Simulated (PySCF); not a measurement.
# NMR data sheet: CF3C(O)NHCH3

| Item | Value |
| --- | --- |
| Formula | C3H4F3NO |
| SMILES | CNC(=O)C(F)(F)F |
| Point group of the computed structure | C1 |
| Degrees of unsaturation | 1 |
| Carbon signals | 3 |
| Proton signals | 2 |

Mapped SMILES: `[CH3:1][NH:2][C:3](=[O:4])[C:5]([F:6])([F:7])[F:8]` (H(Xn): hydrogen on atom n).

[PySCF 2.14: J: B3LYP/pcJ-1 (spin–dipole term only in couplings to heteroatoms); geometry: PBE0-D3(BJ)/def2-SVP; σ from GIAO-PBE/pcSseg-2; one averaged value for each set of equivalent atoms; single conformer; in vacuum; non-relativistic]

Chemical shifts δ = σref − σ; 1H (σ = 31.18 ppm), 13C (σ = 179.39 ppm) against TMS; 19F (σ = 142.93 ppm) vs CFCl3; 15N (σ = 261.04 ppm) against NH3; H2O for 17O (σ = 327.88 ppm), all at this level.

| carbon | δC, type | δH (multiplicity, J in Hz) | HMBC from (abs. J ≥ 3 Hz) | span of the C tensor (ppm) |
| --- | --- | --- | --- | --- |
| C1 | 25.1, CH3 | 2.98 (d, 6.1) | – | 58 |
| C3 | 161.9, C | – | H(C1) | 151 |
| C5 | 130.3, C | – | – | 35 |

Other nuclei:
| atoms | nucleus | environment | δ (ppm) | σ (ppm) |
| --- | --- | --- | --- | --- |
| H(N2) | 1H | hydrogen on an amide-type nitrogen | 5.93 | 25.25 |
| F6/F7/F8 | 19F | fluorine of a CF3 group | -104.1 | 247.0 |
| N2 | 15N | amide-type nitrogen | 124.4 | 136.6 |
| O4 | 17O | amide-type carbonyl oxygen | 378.2 | -50.3 |

Selected couplings (Hz, signed; the shortest-range and largest first, 30 at most; isotopes 13C, 19F, 1H, 15N): 1J(C5,F6) -357.7, 1J(C1,H(C1)) 145.2, 1J(C3,C5) 93.8, 1J(N2,C3) -20.4, 1J(C1,N2) -13.6, 2J(C3,F6) 39.3, 2J(N2,C5) -12.2, 3J(C1,C5) 2.3.

Carbon types of the structure: 2 × C, 1 × CH3, leaving 1 H on heteroatoms. δC 161.9: amide carbonyl carbon; lone-pair donation from the attached heteroatom keeps it upfield of a ketone carbonyl. δC 130.3: CF3 carbon; 3 electronegative neighbours deshield it. δC 25.1: methyl carbon bonded to N; the inductive effect lowers its shielding. δH 5.93: hydrogen on an amide-type nitrogen; exchangeable, gas-phase position. δH 2.98: hydrogen on a methyl carbon bonded to N; its carbon carries N, an electronegative neighbour.

Exchangeable OH/NH protons stand at their gas-phase positions; hydrogen bonding in a real sample shifts them, mostly to higher δ. Amide-type NH protons are broadened by 14N but still split neighbouring CH signals. C–F couplings over four or more bonds (about 3 Hz to the para carbon of a fluoroarene) are left out. Common functionals overestimate the size of one-bond C–F couplings by tens of Hz; these are unscaled. Splittings below 1 Hz are ignored in the labels, and close J values are merged. Shifts are as computed, not scaled to solution data. Of 1211 compounds with measured shifts, 218 miss one by over three times the rms of a fit or turn the order of signals round; such compounds aren't used in these exercises. Hydrogen bonding in solution shields acid and N–H amide carbonyl oxygens by tens of ppm. The C=O carbon of an acid or of an amide with N–H lies up to 10 ppm further downfield in solution, through hydrogen bonding that the calculation lacks. Unscaled 19F shifts against computed CFCl3 carry errors that often reach 10 to 50 ppm. Unscaled 17O shifts of doubly bonded oxygen tend to come out too high, by tens of ppm or more. Experimental scales use liquid or dissolved standards, which lie at an offset from isolated NH3 (liquid NH3: subtract about 20 ppm) and H2O (liquid H2O: subtract about 36 ppm).

Wall times with 12 atoms in the input: B3LYP/pcJ-1 indirect spin-spin coupling, 67 s; PBE/pcSseg-2 NMR shielding, 78 s. They ran on one thread (processor not recorded). Each time covers all that its run computed.
